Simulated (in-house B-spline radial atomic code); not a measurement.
Whole-atom quantities along the 37-electron series, configuration [Kr] 4d1. Computed with a radial B-spline atomic code at the basis-set limit: non-relativistic Hartree-Fock, average of the configuration, point nuclei.

For ions that NIST doesn't list, the configuration is carried over from the isoelectronic series.

This level leaves out relativity, spin-orbit splitting included, which matters for heavy ions.

```
  ion    Z  E/Z² (Eh)  Σ<r²> (bohr²)  n(0)/Z³ (bohr⁻³)  Lamb diamagnetic shielding (ppm)  repulsion over attraction
Lr66+  103    -2.8101         1.1641           0.72534                           11074.7                   0.072191
Rf67+  104          ?              ?                 ?                                 ?                          ?
Db68+  105          ?              ?                 ?                                 ?                          ?
Sg69+  106    -2.8225         1.0855           0.72598                           11424.3                   0.070295
Bh70+  107    -2.8265          1.061           0.72618                           11540.8                   0.069684
Hs71+  108    -2.8304         1.0374           0.72638                           11657.3                   0.069084
Mt72+  109    -2.8342         1.0146           0.72658                           11773.8                   0.068494
Ds73+  110          ?              ?                 ?                                 ?                          ?
Rg74+  111    -2.8418        0.97113           0.72696                           12006.8                   0.067343
Cn75+  112    -2.8454        0.95045           0.72715                           12123.3                   0.066781
Fl77+  114    -2.8526        0.91104           0.72751                           12356.3                   0.065686
Mc78+  115    -2.8561        0.89225           0.72769                           12472.8                   0.065151
Lv79+  116    -2.8595        0.87403           0.72787                           12589.3                   0.064625
Ts80+  117    -2.8629        0.85638           0.72804                           12705.8                   0.064108
Og81+  118    -2.8662        0.83925           0.72821                           12822.3                   0.063598
```

Task: Fill in the row of Rf67+.

Result: E/Z² (Eh): -2.8143; Σ<r²> (bohr²): 1.137; n(0)/Z³ (bohr⁻³): 0.72556; Lamb diamagnetic shielding (ppm): 11191.3; repulsion over attraction: 0.071548.

Task: Fill in the row of Db68+.

Result: E/Z² (Eh): -2.8184; Σ<r²> (bohr²): 1.1108; n(0)/Z³ (bohr⁻³): 0.72577; Lamb diamagnetic shielding (ppm): 11307.8; repulsion over attraction: 0.070916.

Task: Fill in the row of Ds73+.

Result: E/Z² (Eh): -2.838; Σ<r²> (bohr²): 0.9925; n(0)/Z³ (bohr⁻³): 0.72677; Lamb diamagnetic shielding (ppm): 11890.3; repulsion over attraction: 0.067913.

Task: With what power of Z does the column «Σ<r²> (bohr²)» change over this range?

Result: A fit of the logarithm of its size against log Z from Z = 103 to 118 has slope -2.41. Unscreened non-relativistic hydrogenic orbitals would give -2.

Run times: 15 timed runs behind this needed 0.04 to 0.13 s of wall time each (median 0.06 s), on one thread (processor not recorded).
